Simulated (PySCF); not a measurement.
# Vertical excitation energies

Compound: C6H13NP2Si.
Structure used (PBE0-D3(BJ)/def2-SVP), in Å, numbered top down from 1:
```xyz
23
C6H13NP2Si angstrom
C     -1.9835   -1.1504   -1.3140
Si    -0.9706    0.1589   -0.4189
P     -1.4643   -0.0037    1.7942
P     -1.3729    2.1382   -1.4480
C      0.8618   -0.2842   -0.6748
C      1.3029   -1.6048    0.0078
C      2.0033   -0.7857    1.1030
C      1.9404    0.4527    0.1764
C      1.6203    1.7410    0.7672
N      1.3247    2.7537    1.2463
H     -1.7538   -1.1428   -2.3913
H     -1.7671   -2.1562   -0.9210
H     -3.0618   -0.9640   -1.1946
H     -1.0723    1.3301    2.1139
H     -2.8388    0.3331    1.5949
H     -0.9043    2.9493   -0.3724
H     -2.7378    2.1757   -1.0239
H      1.0417   -0.2248   -1.7611
H      2.0136   -2.1714   -0.6128
H      0.5126   -2.2940    0.3428
H      1.3642   -0.6559    1.9887
H      3.0037   -1.0998    1.4311
H      2.8752    0.5642   -0.3962
```

Level of theory: TDDFT PBE0/def2-SVPD, vertical, gas phase, core orbitals frozen in the response in PySCF.

Problem. List the vertical singlet excitations with oscillator strengths and describe the spectrum.

Solution. 

| state | E (eV) | λ (nm) | ν̃ (cm⁻¹) | f | main configurations (H = HOMO, L = LUMO) |
| --- | --- | --- | --- | --- | --- |
| S1 | 5.63 | 220.1 | 45430 | 0.013 | H→L+1 (64%), H→L (28%) |
| S2 | 5.84 | 212.1 | 47140 | 0.044 | H→L (61%), H→L+1 (22%) |
| S3 | 5.90 | 210.1 | 47600 | 0.0047 | H→L+2 (80%) |
| S4 | 6.32 | 196.1 | 50980 | 0.108 | H→L+3 (87%) |
| S5 | 6.43 | 192.7 | 51890 | 0.336 | H→L+4 (90%) |
| S6 | 6.59 | 188.0 | 53190 | 0.026 | H→L+5 (71%), H→L+6 (10%) |
| S7 | 6.82 | 181.8 | 55010 | 0.013 | H→L+6 (75%), H→L+5 (13%) |
| S8 | 6.96 | 178.2 | 56130 | 0.0052 | H-1→L+1 (39%), H→L+8 (30%), H-1→L (12%) |
| S9 | 7.01 | 176.8 | 56560 | 0.0076 | H→L+7 (43%), H→L+8 (21%) |
| S10 | 7.10 | 174.6 | 57280 | 0.0085 | H-1→L (45%), H-2→L (18%), H→L+7 (11%) |

Triplets, Tamm–Dancoff:

```json
{"state": "T1", "E (eV)": "4.79", "λ (nm)": "258.7", "main configurations (H = HOMO, L = LUMO)": "H→L (80%), H→L+4 (12%)"}
{"state": "T2", "E (eV)": "5.23", "λ (nm)": "236.9", "main configurations (H = HOMO, L = LUMO)": "H→L+1 (62%)"}
{"state": "T3", "E (eV)": "5.42", "λ (nm)": "229.0", "main configurations (H = HOMO, L = LUMO)": "H→L+2 (47%), H→L+5 (11%)"}
{"state": "T4", "E (eV)": "5.87", "λ (nm)": "211.1", "main configurations (H = HOMO, L = LUMO)": "H-1→L (40%), H-2→L (12%)"}
```

The lowest singlet comes at 220 nm (543 kJ/mol) in the ultraviolet; it is weak; its leading configuration is HOMO→LUMO+1 (64%). The strongest level in the table is S5 at 6.43 eV (193 nm, f = 0.336). Löwdin shares by element: HOMO phosphorus 76%, silicon 8% (atoms not listed hold the other 16%); LUMO phosphorus 44%, silicon 16%, carbon 6% or more (atoms not listed hold the other 34%). The listed states span 1.47 eV, and the widest gap between neighbours is 0.42 eV (S3 to S4). Weighted by f, the mean energy of these states is 6.38 eV. Orbital energies (eV): HOMO-3 -8.73, HOMO-2 -8.38, HOMO-1 -8.19, HOMO -6.82, LUMO -0.10, LUMO+1 -0.05, LUMO+2 0.09. The vertical ionisation energy (ΔSCF) is 8.50 eV, 1.40 eV above S10. Singlets were solved by full linear response, triplets in the Tamm–Dancoff approximation.

The run took 4.6 min on an Arm Neoverse V2 with one thread, on a shared host.

One conformer stands for the species.
